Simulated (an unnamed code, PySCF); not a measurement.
Energy difference R1 → P1, each structure at its B3LYP-D3(BJ)/def2-TZVP stationary point, reached from a drawn start; harmonic modes at that level show minima.
R1, F4H2OSi (SMILES F[Si](F)(F)F.O) (charge 0, multiplicity 1):
```xyz
8

Si    -0.53321     0.43872    -0.87796
F      0.42607     1.50402    -0.23343
F      0.24835    -0.69624    -1.62009
F     -1.37598     1.20432    -1.96803
F     -1.56708    -0.12714     0.16195
O      0.94443    -0.87791     1.13952
H      1.51678    -0.24194     1.58222
H      0.34063    -1.20382     1.81571
```
P1, F4H2OSi (SMILES F.O[Si](F)(F)F) (charge 0, multiplicity 1):
```json
[
 {"atom": "Si", "x (Å)": "0.7619", "y (Å)": "0.7844", "z (Å)": "0.0236"},
 {"atom": "F", "x (Å)": "1.7673", "y (Å)": "0.8385", "z (Å)": "1.2316"},
 {"atom": "F", "x (Å)": "1.4585", "y (Å)": "0.1311", "z (Å)": "-1.2174"},
 {"atom": "F", "x (Å)": "0.3470", "y (Å)": "2.2629", "z (Å)": "-0.3154"},
 {"atom": "O", "x (Å)": "-0.5332", "y (Å)": "-0.1305", "z (Å)": "0.3702"},
 {"atom": "H", "x (Å)": "-1.1089", "y (Å)": "0.0962", "z (Å)": "1.1072"},
 {"atom": "F", "x (Å)": "-1.5520", "y (Å)": "-2.3767", "z (Å)": "-0.7669"},
 {"atom": "H", "x (Å)": "-1.1407", "y (Å)": "-1.6060", "z (Å)": "-0.4331"}
]
```

P less R. No zero-point or thermal terms. One arrangement of each flexible species, with no search for the lowest. No counterpoise correction.

Frozen-core correlation throughout.

The values were computed with the unnamed code; PySCF for the D3/D4 terms. All values are computed, each at the level named.

```tsv
level	reaction energy (kJ/mol)
BLYP/def2-TZVPPD	22.3
B97M-V/def2-TZVPPD	33.2
CAM-B3LYP/def2-TZVPPD	24.6
wB97X-V/def2-TZVPPD	27.7
B2PLYP-D3(BJ)/def2-TZVPPD	25.8
SCS-MP2/aug-cc-pV(T+d)Z	27.3
CCSD/aug-cc-pV(D+d)Z	30.0
CCSD/aug-cc-pV(T+d)Z	(withheld)
CCSD(T)/aug-cc-pV(T+d)Z	(withheld)
```

**Question.** What belongs in the gaps?

**Answer.** 
- CCSD/aug-cc-pV(T+d)Z, reaction energy (kJ/mol): 28.2
- CCSD(T)/aug-cc-pV(T+d)Z, reaction energy (kJ/mol): 27.6
